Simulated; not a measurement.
Reactions of `C1=C[O][Cu-][O+]=C1`.

Calculated with an electronic-structure code (gas phase, PBE0-D4/def2-TZVP geometries, no zero-point term in ΔE). CBS: MP2 limit from def2 TZ/QZ plus the TZ coupled-cluster correction, frozen cores. This one scheme is used for every species, atoms too. For atomizations the MP2-based limit and the directly extrapolated one differ by several kJ/mol either way, and by 10 to 25 for some Ge, Se and Sn compounds, so smaller differences from it don't rank the levels. Double bonds are as drawn, so ΔE can hold a change between cis and trans. DFT in def2-TZVPP. Open shells (•) are unrestricted, without spin–orbit coupling. Spin–orbit coupling would lower the free atoms: a little for C, O. def2 core potentials past Kr. Bonds to Br, Cu, I, Li are less sure, by a few kJ/mol each and by 10 to 20 or more in all where they break to atoms, as the def2 sets lack core-valence functions. Scalar relativity is left out up to krypton. Each species was taken in one conformer, which may not be the lowest.

```
                                                                             reaction  CCSD/CBS(def2) (kJ/mol)  PBE0-D4 (kJ/mol)  B97M-V (kJ/mol)  MP2/CBS(def2) (kJ/mol)  CCSD(T)/CBS(def2) (kJ/mol)
        `C1=C[O][Cu-][O+]=C1` + trimethylsilanol → `C[Si](C)(C)[O][Cu]` + `O=C/C=C\O`                      108               109              113                     103                         107
                                 `C1=C[O][Cu-][O+]=C1` + HI → `[Cu][I]` + `O=C/C=C\O`                      -55               -55              -30                     -53                         -49
               `C1=C[O][Cu-][O+]=C1` + tert-butanol → `CC(C)(C)[O][Cu]` + `O=C/C=C\O`                      135               127              125                     130                         131
      `C1=C[O][Cu-][O+]=C1` + `[SiH3]N[SiH3]` → `[SiH3][N]([SiH3])[Cu]` + `O=C/C=C\O`                      110               103              111                     100                         107
                     `C1=C[O][Cu-][O+]=C1` + benzene → `[Cu][c]1ccccc1` + `O=C/C=C\O`                      163               140              147                     142                         153
                                     `C1=C[O][Cu-][O+]=C1` → 3 C• + Cu• + 3 H• + 2 O•                     3748              3880             3865                    3986                        3844
  `C1=C[O][Cu-][O+]=C1` + `FB(F)c1ccccc1` → `[Cu][c]1ccccc1` + `F[B-]1(F)OC=CC=[O+]1`                       36                17               18                      23                          29
`C1=C[O][Cu-][O+]=C1` + `[Li][O]C(C)(C)C` → `CC(C)(C)[O][Cu]` + `[Li-]1[O]C=CC=[O+]1`                      -20               -26              -32                     -16                         -17
                               `C1=C[O][Cu-][O+]=C1` + HBr → `[Cu][Br]` + `O=C/C=C\O`                      -34               -33              -13                     -28                         -27
```

Largest T1 diagnostic: 0.029, for `CC(C)(C)[O][Cu]`, so its coupled-cluster energy is less sure.

Wall-clock times of runs on species here (2 to 15 atoms): PBE0-D4/def2-TZVPP single point (18 runs), 0.35 to 22 s each on 2 to 4 threads, plus one NVIDIA H100 GPU for 4 of the runs; B97M-V/def2-TZVPP single point (18 runs), 0.9 to 19 s each on 2 to 4 threads, plus one NVIDIA H100 GPU for 4 of the runs; CCSD(T)/def2-TZVPP single point (11 runs), 0.8 s to 22 min each on 2 to 4 threads, plus one NVIDIA H100 GPU for 4 of the runs; PBE0-D4/def2-TZVP relaxation (18 runs), 2 to 63 s each on 2 to 4 threads, plus one NVIDIA H100 GPU for 5 of the runs; PBE0-D4/def2-TZVP vibrational analysis (16 runs), 3.5 s to 4.2 min each on 2 to 4 threads, plus one NVIDIA H100 GPU for 5 of the runs. They ran on various AMD EPYC and Arm Neoverse processors (where recorded). Some hosts and some GPUs were shared with other jobs. The program was a development build.
